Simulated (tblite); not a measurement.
Species: C5H6ClF2O (doublet state).
Numbering: `[O:1]/[CH:2]=[C:3](/[CH2:4][Cl:5])[CH2:6][CH:7]([F:8])[F:9]` (hydrogens: H10 on C2; H11, H12 on C4; H13, H14 on C6; H15 on C7)

Geometry (GFN2-xTB, Å), atoms numbered from 1 in this order:
```
atom  x, y, z in Å
O1    -0.031    1.666   -1.798
C2    -0.808    1.290   -0.931
C3    -0.601    0.126   -0.130
C4    -1.532   -0.256    0.937
Cl5   -2.527   -1.649    0.303
C6     0.595   -0.714   -0.401
C7     1.865   -0.015    0.108
F8     1.790    0.175    1.448
F9     2.943   -0.799   -0.100
H10   -1.724    1.862   -0.707
H11   -2.236    0.532    1.195
H12   -1.025   -0.640    1.822
H13    0.732   -0.839   -1.479
H14    0.518   -1.688    0.084
H15    2.037    0.957   -0.373
```

Structure optimised with GFN2-xTB, isolated species. This method treats the open shell by occupation alone, without spin polarisation.

Masses are those of the commonest isotopes; rigid-rotor values at the optimised geometry. The values belong to one conformer with, in the numbering `[O:1]/[CH:2]=[C:3](/[CH2:4][Cl:5])[CH2:6][CH:7]([F:8])[F:9]`, C2–C3–C4–Cl5 104°, C2–C3–C6–C7 74°, C3–C6–C7–F8 61°.

Question: Give the principal moments of inertia and the rotational constants in MHz.

Answer: Ia = 284.80, Ib = 636.32, Ic = 785.84 u·Å²; 505379 MHz·u·Å²/I gives A = 1775, B = 794.2, C = 643.1 MHz.

Question: Classify the top.

Answer: An asymmetric top; Ray's κ = -0.733.

Question: Is it planar, by Δ = Ic − Ia − Ib?

Answer: Not planar: Δ = Ic − Ia − Ib = -135.28 u·Å². For a rigid frame Δ = −2 Σ m c², so Σ m c² = 67.64 u·Å² lies off the ab plane: 8.79 from hydrogen and 58.85 from heavier atoms. The atom farthest from that plane is 1.65 Å away.

Question: Give the other two planar moments, Paa and Pbb, and the rms extents of the mass along the axes.

Answer: Paa = Σ m a² = (Ib + Ic − Ia)/2 = 568.68 and Pbb = Σ m b² = (Ia + Ic − Ib)/2 = 217.16 u·Å². With the mass M = 155.01 u, the rms extents √(P/M) along a, b and c are 1.92, 1.18, 0.66 Å.

Question: Estimate the classical rotational partition function at 50 K, 200 K and 298.15 K.

Answer: Point group C1, symmetry number σ = 1; q = (√π/σ)·√((kT/h)³/(ABC)), k/h = 20836.6 MHz/K: 62600 at 50 K, 501000 at 200 K, 912000 at 298.15 K.

For this open shell read J as N, the rotation without spin; fine and hyperfine splittings come on top. Its GFN2-xTB frequencies are all real (lowest 24 cm⁻¹). These are rigid-rotor constants of the computed structure; measured ground-state constants (B0) also hold zero-point vibration.

Wall times with 15 atoms in the input: GFN2-xTB harmonic vibrations run, 0.51 s; GFN2-xTB geometry optimisation, 0.99 s. They ran on one thread of Arm Neoverse V1. The times give a sense of scale, and aren't a controlled comparison. The hosts were shared with other jobs, which can slow a run.
